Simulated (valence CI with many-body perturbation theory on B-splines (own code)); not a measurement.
## Fm67+: calculated level list

Calculated by configuration interaction combined with many-body perturbation theory (CI+MBPT): five valence electrons over a frozen Dirac-Fock core [Ar] 3d10, a basis of 11 s, 11 p, 10 d, 8 f, 5 g, 2 h functions for each j, with the one-electron correlation potential Σ1, the two-electron term Σ2, the three-electron term Σ3, Breit, model QED; selected CI, second order for the rest, scaled by the run's own slope (own B-spline code, finite nucleus).

The last digits are not significant, and no measured levels were compared; by estimate large intervals hold to a few tenths of a per cent, small ones and those within an open d or f shell to about a per cent. Among the levels kept, up to 2100 cm⁻¹ of a level comes from second order outside the variational space, and about a tenth of that is noise between levels of different J, which matters for small intervals.

Levels 136 to 166 of 166, with energies above the lowest level, (4s^2 4p1/2^2 4p3/2) J=3/2. "Leading %" is the weight of the configuration and term that name the level; weights of strongly mixed levels are sums over their largest components and can fall short, so below about 35 % the name and the second component can differ from the true leading terms, or belong to a minority configuration. In the jj column 3d3/2^4 stands for four electrons in 3d with j = 3/2.

| No. | Configuration | Term | J | E (Ry) | Leading % | g | Leading jj | Second component |
| --- | --- | --- | --- | --- | --- | --- | --- | --- |
| 136 | 4s2 4p 4d 4f | 2D | 3/2 | 102.90 | 39 | 0.834 | 4s^2 4p1/2 4d3/2 4f5/2 (92 %) | 25 % 4s2 4p 4d 4f 4F |
| 137 | 4s 4p3 4d | 2G° | 9/2 | 102.95 | 46 | 1.151 | 4s 4p1/2 4p3/2^2 4d3/2 (98 %) | 40 % 4s 4p3 4d 4G° |
| 138 | 4s2 4p 4d 4f | 4I | 11/2 | 102.98 | 35 | 1.000 | 4s^2 4p1/2 4d3/2 4f7/2 (95 %) | 27 % 4s2 4p 4d 4f 2I |
| 139 | 4s2 4p 4d 4f | 2F | 5/2 | 103.02 | 21 | 1.056 | 4s^2 4p1/2 4d3/2 4f7/2 (55 %) | 16 % 4s2 4p 4d 4f 4D |
| 140 | 4s2 4p 4d 4f | 4P | 3/2 | 103.19 | 29 | 1.417 | 4s^2 4p1/2 4d3/2 4f7/2 (96 %) | 19 % 4s2 4p 4d 4f 4D |
| 141 | 4s 4p3 4d | 4F° | 3/2 | 103.28 | 55 | 0.687 | 4s 4p1/2 4p3/2^2 4d3/2 (95 %) | 21 % 4s 4p3 4d 2D° |
| 142 | 4s 4p3 4d | 4D° | 5/2 | 103.88 | 25 | 1.317 | 4s 4p1/2 4p3/2^2 4d3/2 (96 %) | 24 % 4s 4p3 4d 4P° |
| 143 | 4s 4p3 4d | 2F° | 7/2 | 103.98 | 29 | 1.216 | 4s 4p1/2 4p3/2^2 4d3/2 (93 %) | 22 % 4s 4p3 4d 4D° |
| 144 | 4s 4p3 4d | 4D° | 1/2 | 104.05 | 66 | 0.517 | 4s 4p1/2 4p3/2^2 4d3/2 (93 %) | 8 % 4s 4p3 4d 2S° |
| 145 | 4s 4p3 4d | 4P° | 3/2 | 104.14 | 31 | 1.459 | 4s 4p1/2 4p3/2^2 4d3/2 (96 %) | 23 % 4s 4p3 4d 4S° |
| 146 | 4s 4p3 4d | 2D° | 3/2 | 104.47 | 27 | 0.974 | 4s 4p1/2 4p3/2^2 4d3/2 (97 %) | 23 % 4s 4p3 4d 4D° |
| 147 | 4s 4p3 4d | 2F° | 5/2 | 104.55 | 29 | 1.044 | 4s 4p1/2 4p3/2^2 4d3/2 (98 %) | 19 % 4s 4p3 4d 2D° |
| 148 | 4s 4p3 4d | 2G° | 7/2 | 104.64 | 62 | 1.036 | 4s 4p1/2 4p3/2^2 4d3/2 (97 %) | 10 % 4s 4p3 4d 4D° |
| 149 | 4s 4p3 4d | 2F° | 5/2 | 104.68 | 32 | 1.016 | 4s 4p1/2 4p3/2^2 4d3/2 (97 %) | 23 % 4s 4p3 4d 2D° |
| 150 | 4s2 4p 4d 4f | 2F | 7/2 | 104.76 | 33 | 1.110 | 4s^2 4p1/2 4d3/2 4f7/2 (92 %) | 14 % 4s2 4p 4d 4f 4G |
| 151 | 4s2 4p 4d 4f | 2G | 9/2 | 104.88 | 29 | 1.073 | 4s^2 4p1/2 4d3/2 4f7/2 (89 %) | 19 % 4s2 4p 4d 4f 4H |
| 152 | 4s2 4p 4d 4f | 2D | 5/2 | 105.26 | 32 | 1.210 | 4s^2 4p1/2 4d3/2 4f7/2 (93 %) | 18 % 4s2 4p 4d 4f 4D |
| 153 | 4s 4p3 4d | 2P° | 1/2 | 105.84 | 46 | 0.688 | 4s 4p1/2 4p3/2^2 4d3/2 (96 %) | 32 % 4s 4p3 4d 4D° |
| 154 | 4s 4p3 4d | 2P° | 3/2 | 105.95 | 31 | 1.244 | 4s 4p1/2 4p3/2^2 4d3/2 (92 %) | 20 % 4s 4p3 4d 4D° |
| 155 | 4s 4p3 4d | 2F° | 5/2 | 106.15 | 31 | 1.040 | 4s 4p1/2 4p3/2^2 4d3/2 (91 %) | 16 % 4s 4p3 4d 2D° |
| 156 | 4s 4p3 4d | 2P° | 1/2 | 106.32 | 35 | 1.095 | 4s 4p1/2 4p3/2^2 4d3/2 (93 %) | 18 % 4s 4p3 4d 2S° |
| 157 | 4s 4p3 4d | 2D° | 3/2 | 106.40 | 20 | 1.100 | 4s 4p1/2 4p3/2^2 4d3/2 (80 %) | 11 % 4s 4p3 4d 4D° |
| 158 | 4s2 4p 4d 4f | 4H | 9/2 | 108.17 | 33 | 0.971 | 4s^2 4p1/2 4d5/2 4f5/2 (97 %) | 21 % 4s2 4p 4d 4f 2H |
| 159 | 4s2 4p 4d 4f | 4G | 7/2 | 108.23 | 27 | 0.986 | 4s^2 4p1/2 4d5/2 4f5/2 (97 %) | 13 % 4s2 4p 4d 4f 4F |
| 160 | 4s 4p3 4d | 6D° | 9/2 | 108.26 | 47 | 1.368 | 4s 4p1/2 4p3/2^2 4d5/2 (98 %) | 24 % 4s 4p3 4d 4G° |
| 161 | 4s2 4p 4d 4f | 4F | 5/2 | 108.34 | 31 | 0.941 | 4s^2 4p1/2 4d5/2 4f5/2 (97 %) | 14 % 4s2 4p 4d 4f 4G |
| 162 | 4s 4p3 4d | 4D° | 7/2 | 108.47 | 48 | 1.377 | 4s 4p1/2 4p3/2^2 4d5/2 (97 %) | 23 % 4s 4p3 4d 6D° |
| 163 | 4s2 4p 4d 4f | 4D | 3/2 | 108.60 | 31 | 0.913 | 4s^2 4p1/2 4d5/2 4f5/2 (97 %) | 29 % 4s2 4p 4d 4f 4F |
| 164 | 4s2 4p 4d 4f | 4D | 1/2 | 108.87 | 73 | 0.208 | 4s^2 4p1/2 4d5/2 4f5/2 (98 %) | 20 % 4s2 4p 4d 4f 2P |
| 165 | 4s2 4p 4d 4f | 2I | 11/2 | 108.91 | 36 | 1.013 | 4s^2 4p1/2 4d5/2 4f5/2 (92 %) | 18 % 4s2 4p 4d 4f 4I |
| 166 | 4s2 4p 4d 4f | 2F | 7/2 | 108.94 | 29 | 1.050 | 4s^2 4p1/2 4d5/2 4f5/2 (96 %) | 17 % 4s2 4p 4d 4f 2G |

Where two levels of one J and parity lie close, their mixing, g and order are uncertain.

Run time: the calculation behind this took 5 min of wall time on one thread of Arm Neoverse V2. The host was shared with other jobs, which can slow a run.
